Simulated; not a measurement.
Results of a calculation; reference values are marked as such.
Cf48+, configuration [Kr] 4d10 4f4. Level of theory: scalar-relativistic Kohn-Sham, PBE, spin-polarised, spherical densities, finite nucleus; open shells are filled with parallel spins first (spin-orbit coupling, left out, can overturn this in heavy ions); Fermi nuclear charge, rms radius 5.84 fm (estimated from 0.836 A^(1/3) + 0.57 fm) (a radial shooting solver on a logarithmic mesh with Libxc functionals).

Radial electron density D(r) = 4 pi r^2 rho(r):

r (bohr)   D(r) (e/bohr)  spin D(r)
0.0005131          13.23  -0.000137
0.0006522          18.12  -0.000186
0.0008291          24.57  -0.000251
0.001054           32.96  -0.000333
0.00134            43.63  -0.000435
0.001703           56.81  -0.000557
0.002148           71.93  -0.000692
0.002731           89.54  -0.000841
0.003472           108.0  -0.000990
0.004413           125.2   -0.00113
0.00561            138.3   -0.00126
0.007132           144.4   -0.00143
0.009067           142.1   -0.00178
0.01153            133.6   -0.00256
0.01465            126.1   -0.00408
0.01863            130.0   -0.00643
0.02349            150.1   -0.00870
0.02986            179.6   -0.00807
0.03796            196.2    0.00412
0.04826            183.8     0.0547
0.06135            159.6      0.234
0.07799            160.8      0.811
0.09915            183.3       2.38
0.126              170.9       5.74
0.1602             117.0       11.0
0.2037             92.60       15.9
0.259              104.6       16.5
0.3266             85.25       11.6
0.4151             36.17       4.93
0.5278             7.108       1.12
0.6709            0.5663      0.115
0.8529           0.01502    0.00425

D(r) has 4 maxima, at r = 0.00754, 0.0386, 0.107, 0.265 bohr, and minima at 0.0156, 0.0686, 0.200 bohr, inside which lie 1.82, 10.83, 29.79 electrons.

Timing: the run behind this took 0.22 s of wall time on one thread (processor not recorded).
